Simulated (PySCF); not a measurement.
# Removal energies of Ra²⁺ from EOM-IP-GCCSD

Reference: closed-shell Ra²⁺, [Rn]; one electron is removed. Calculated with PySCF 2.14, two-component X2C-1e with screened spin-orbit coupling, dyall-v3z with one added diffuse shell each of s, p, d, f type (34s30p20d14f, 322 functions); frozen [Kr] 4d10 4f14; the 238 highest virtual spinors dropped; of the others 98 kept and the rest restored at second order. No Breit or QED terms. Binding energies in eV.

| level | Koopmans |
| --- | --- |
| 5d3/2 | 96.824 |
| 6p1/2 | 38.194 |
| 6p3/2 | 31.728 |

**Question.** How does correlation move these levels?

**Answer.** 5d3/2: second order 93.447, EOM-CCSD 94.685; 6p1/2: second order 37.934, EOM-CCSD 37.963; 6p3/2: second order 31.988, EOM-CCSD 31.964.

For comparison, the ionisation energy of Ra²⁺ is 31 ± 1.6 eV (theoretical estimate listed by NIST; NIST Atomic Spectra Database, ionization energies).

Only part of the computed levels is shown.

Where second order misses EOM-CCSD by more than 1 eV, it overshoots the relaxation and correlation of that hole or particle, which higher orders damp.

Run time: the PySCF run behind this lasted 38 s of wall time on 8 threads of Intel Xeon Platinum 8259CL. The host was shared with other jobs. Work shared with other runs, such as the integrals, isn't counted.
